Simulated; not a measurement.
Reaction (substitution at a C–N bond): `BN(C)CC` + `C[SiH2]O` → `CCO[SiH2]C` + `BNC`

Program: an electronic-structure code. Geometries: PBE0-D4/def2-TZVP. ΔE: electronic, gas phase. CCSD(T)/CBS is the MP2 limit (def2-TZVPP, def2-QZVPP) plus CCSD(T) − MP2 in def2-TZVPP, frozen cores. This one scheme is used for every species. Functionals use def2-TZVPP. B3LYP here is the variant with VWN-RPA as its local correlation; programs differ in this. Each species was taken in one conformer, which may not be the lowest.

```csv
level,ΔE (kJ/mol),difference from CCSD(T)/CBS
PBE-D4,17.6,-4.6
r2SCAN-D4,16.8,-5.4
B3LYP-D4,12.3,-9.9
ωB97X-V,15.0,-7.2
B2PLYP,15.0,-7.2
PBE,15.8,-6.4
r2SCAN,16.4,-5.8
PBE0,16.4,-5.8
SCS-MP2/def2-TZVPP,20.6,-1.6
CCSD(T)/def2-TZVPP,20.9,-1.3
HF/def2-QZVPP,1.6,-20.6
MP2/def2-QZVPP,26.9,4.7
SCS-MP2/def2-QZVPP,21.3,-0.9
HF/CBS(def2),1.6,-20.6
MP2/CBS(def2),27.5,5.3
CCSD/CBS(def2),19.9,-2.3
CCSD(T)/CBS,22.2,0
```

Largest T1 diagnostic among the species: 0.012.

In def2-TZVPP, CCSD(T) changes the Hartree–Fock value by +19.3 kJ/mol (the triples alone add +2.4 kJ/mol) and MP2 changes it by +24.5 kJ/mol.

CCSD(T)/CBS has its own doubt, a few kJ/mol and more with outer-core shells, so smaller differences from it don't rank the levels.

Wall-clock times of runs on species here: PBE0-D4/def2-TZVP vibrational analysis (3 runs), 28 s to 17 min each. They ran on 2 to 4 threads of Arm Neoverse V2 or Intel Xeon at 2.5 GHz (where recorded). Some shared hosts; development build.
